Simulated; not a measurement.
Reactions of BH₆NO₂Si, SMILES `OBN[SiH2]O`.

Calculated with an electronic-structure code (gas phase, PBE0-D4/def2-TZVP geometries, no zero-point term in ΔE). CBS: MP2 limit from def2 TZ/QZ plus the TZ coupled-cluster correction, frozen cores. This one scheme is used for every species. DFT in def2-TZVPP. Open shells (•) are unrestricted, without spin–orbit coupling. Scalar relativity is left out up to krypton. Each species was taken in one conformer, which may not be the lowest.

```tsv
reaction	HF/CBS(def2) (kcal/mol)	r2SCAN-D4 (kcal/mol)	CCSD/CBS(def2) (kcal/mol)	CCSD(T)/CBS(def2) (kcal/mol)
`OBN[SiH2]O` → `NBO` + `O[SiH]`	56.9	60.4	57.4	57.6
`OBN[SiH2]O` + H₂ → `BN[SiH2]O` + H₂O	20.1	24.4	20.8	21.5
`OBN[SiH2]O` + `C[SiH](O)F` → `C[SiH](F)O[SiH2]O` + `NBO`	-21.5	-18.4	-18.7	-18.1
`OBN[SiH2]O` → `[BH]O`• + `[NH][SiH2]O`•	108.6	133.3	139.3	141.7
`OBN[SiH2]O` + `C[NH][ZnH]` → `O[SiH2][NH][ZnH]` + `CNBO`	-12.4	-11.7	-11.8	-11.7
`OBN[SiH2]O` + H₂ → `OBN[SiH3]` + H₂O	16.4	19.6	17.3	18.0
`OBN[SiH2]O` + `OCS` → `O[SiH2]OCS` + `NBO`	-16.4	-17.4	-16.0	-16.2
`OBN[SiH2]O` + `O[SiH](O)S` → `O[SiH2]S[SiH](O)O` + `NBO`	-2.3	-8.0	-5.6	-6.4
`OBN[SiH2]O` + `CC(=N)O` → `CC(=N)O[SiH2]O` + `NBO`	-14.4	-14.0	-13.9	-13.9
`OBN[SiH2]O` + `N[Si](O)(O)O` → `O[SiH2]N[Si](O)(O)O` + `NBO`	-5.5	-6.5	-5.9	-6.1
```

Largest T1 diagnostic: 0.016, for `[BH]O`•.

Wall times of runs on species here (2 to 14 atoms): PBE0-D4/def2-TZVPP single point (22 runs), 0.05 to 10 s each on 2 to 4 threads, plus one NVIDIA H100 GPU for 4 of the runs; PBE0-D4/def2-TZVP vibrational analysis (16 runs), 0.15 s to 1.8 min each on 2 to 4 threads. They ran on various AMD EPYC, Arm Neoverse and Intel Xeon processors (where recorded). Some hosts and some GPUs were shared, and the program was a development build.
